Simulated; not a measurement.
Consider the hydrogenolysis of a B–Ge bond: `CN[BH][GeH3]` + H₂ → `BNC` + GeH₄.

Program: an electronic-structure code. Geometries: PBE0-D4/def2-TZVP. ΔE: electronic, gas phase. CCSD(T)/CBS is the MP2 limit (def2-TZVPP, def2-QZVPP) plus CCSD(T) − MP2 in def2-TZVPP, frozen cores. This one scheme is used for every species. For Ge outer-core shells are correlated without core-valence functions, which leaves a few kJ/mol of doubt a bond. Scalar relativity is left out up to krypton. Each species was taken in one conformer, which may not be the lowest.

`CN[BH][GeH3]`:

```xyz
12

C     0.849   -0.086    1.522
N     1.235   -0.230    0.137
B     0.459   -0.138   -1.004
Ge   -1.570    0.249   -1.036
H    -0.218    0.119    1.584
H     1.058   -0.999    2.088
H     1.386    0.740    1.998
H     2.219   -0.425    0.019
H     1.019   -0.299   -2.052
H    -1.862    1.515   -1.867
H    -2.327   -0.904   -1.725
H    -2.248    0.460    0.336
```

H₂:

Z-matrix (Å, degrees):
```
H
H 1 0.746
```

`BNC`:

Cartesian coordinates in Å:
```
B -0.056 0.826 -1.139
N 0.296 0.413 0.133
C -0.099 -0.812 0.788
H -0.763 0.122 -1.803
H 0.357 1.876 -1.540
H 0.891 1.003 0.694
H -0.735 -1.385 0.114
H 0.769 -1.427 1.048
H -0.661 -0.614 1.706
```

GeH₄:

```xyz
5

Ge    0.000    0.000    0.000
H    -1.253    0.456    0.759
H     1.185    0.895    0.385
H    -0.250    0.105   -1.510
H     0.318   -1.456    0.366
```

```tsv
species	MP2/def2-QZVPP energy (Eh)
`CN[BH][GeH3]`	-2198.19534
H₂	-1.16658
`BNC`	-121.10536
GeH₄	-2078.26484
```

Problem. Work out ΔE.

Solution. ΔE = (-121.10536) + (-2078.26484) − (-2198.19534) − (-1.16658) = -0.00828 Eh = -5.2 kcal/mol. CCSD(T)/CBS gives -5.4 kcal/mol.

Largest T1 diagnostic among the species: 0.013.

The D4 term adds +2.5 kcal/mol with B3LYP and +1.4 kcal/mol with PBE0; it sums over pairs of atoms, weighted by their polarisabilities, and B3LYP, whose exchange is more repulsive, gets the larger term. In def2-TZVPP, CCSD(T) changes the Hartree–Fock value by +8.1 kcal/mol (the triples alone add +1.3 kcal/mol) and MP2 changes it by +8.8 kcal/mol. From PBE to PBE0 (25 % exact exchange), in def2-TZVPP and without D4, ΔE moves by −1.2 kcal/mol.

B3LYP here is the variant with VWN-RPA as its local correlation; programs differ in this.

Wall times of runs on species here (2 to 12 atoms): PBE0-D4/def2-TZVPP single point (4 runs), 0.05 to 4.2 s each on 2 to 4 threads; PBE0-D4/def2-TZVP relaxation (4 runs), 0.15 s to 2.6 min each on 2 to 4 threads; CCSD(T)/def2-TZVPP single point (4 runs), 0.1 s to 2.4 min each on 2 to 4 threads; CCSD(T)/def2-QZVPP single point (2 runs), 0.15 to 33 s each on 2 threads; PBE0-D4/def2-TZVP vibrational analysis (3 runs), 0.15 to 28 s each on 2 to 4 threads; MP2/def2-QZVPP single point (2 runs), 4.6 to 29 s each on 4 threads. They ran on Arm Neoverse V2 or Intel Xeon Platinum 8259CL (where recorded). Some hosts were shared with other jobs. The program was a development build.
